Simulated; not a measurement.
Reactions of `CC(N)CO`.

Isolated molecules relaxed with PBE0-D4/def2-TZVP; ΔE leaves out vibrations. CCSD(T)/CBS adds triple-zeta CCSD(T) − MP2 to the extrapolated MP2 energy (def2 sets, frozen cores). This one scheme is used for every species, atoms too. For atomizations the MP2-based limit and the directly extrapolated one differ by several kJ/mol either way, and by 10 to 25 for some Ge, Se and Sn compounds, so smaller differences from it don't rank the levels. No spin–orbit coupling; open shells (•) take unrestricted orbitals. Spin–orbit coupling would lower the free atoms: a little for C, O. def2 core potentials past Kr. Bonds to Sn are less sure, by a few kJ/mol each and by 10 to 20 or more in all where they break to atoms, as the def2 sets lack core-valence functions. One conformer a species, not always the lowest.

(1) Order these by ΔE at CCSD(T)/CBS, lowest first. (Best estimate.)
A. `CC(N)CO` + H₂ → `CCCO` + NH₃
B. `CC(N)CO` → `[CH2]` (triplet) + `CC(N)O`
C. `CC(N)CO` → 3 C• + 9 H• + N• + O•
D. `CC(N)CO` + `C[NH][SnH2][OH]` → `C[N](C)[SnH2][OH]` + `NCCO`
E. `CC(N)CO` + H₂O → `CC(O)CO` + NH₃
F. `CC(N)CO` + `C=N` → `CC(N)C=N` + CH₃OH
G. `CC(N)CO` + H₂ → `CC(C)N` + H₂O

Largest T1 diagnostic: 0.013, for `C[NH][SnH2][OH]`.

Answers

(1) G (-99.3 kJ/mol), A (-73.8 kJ/mol), F (+0.8 kJ/mol), E (+10.3 kJ/mol), D (+46.3 kJ/mol), B (+417.8 kJ/mol), C (+5340.2 kJ/mol).

Wall times of runs on species here (2 to 14 atoms): PBE0-D4/def2-TZVP relaxation (15 runs), 0.15 to 79 s each on 2 to 4 threads, plus one NVIDIA H100 GPU for one of the runs; PBE0-D4/def2-TZVP vibrational analysis (13 runs), 0.15 s to 4.9 min each on 2 to 4 threads. They ran on various AMD EPYC and Arm Neoverse processors (where recorded). Some hosts and some GPUs were shared, and the program was a development build.
